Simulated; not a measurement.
Results of a calculation; reference values are marked as such.
All-electron atom: neutral holmium in [Xe] 4f11 6s2. Level of theory: Dirac Kohn-Sham, PBE, spin-unpolarised, spherical densities, point nucleus; open shells are shared between the two j in proportion to 2j + 1 (a radial shooting solver on a logarithmic mesh with Libxc functionals).

Spin-orbit splittings of the eigenvalues, e(l+1/2) - e(l-1/2), with zeta = 2 splitting/(2l+1) and mean radii in bohr:

| shell | occ. | splitting (eV) | zeta (eV) | <r> j=l-1/2 | <r> j=l+1/2 |
|---|---|---|---|---|---|
| 2p | 6 | 857.0 | 571.3 | 0.07290 | 0.08007 |
| 3p | 6 | 179.0 | 119.3 | 0.2191 | 0.2326 |
| 3d | 10 | 39.11 | 15.64 | 0.2054 | 0.2096 |
| 4p | 6 | 40.14 | 26.76 | 0.5285 | 0.5595 |
| 4d | 10 | 7.283 | 2.913 | 0.5901 | 0.6011 |
| 4f | 11 | 0.9764 | 0.2790 | 0.8440 | 0.8677 |
| 5p | 6 | 5.003 | 3.335 | 1.446 | 1.557 |

Cost: the run behind this took 0.21 s on one thread (processor not recorded).
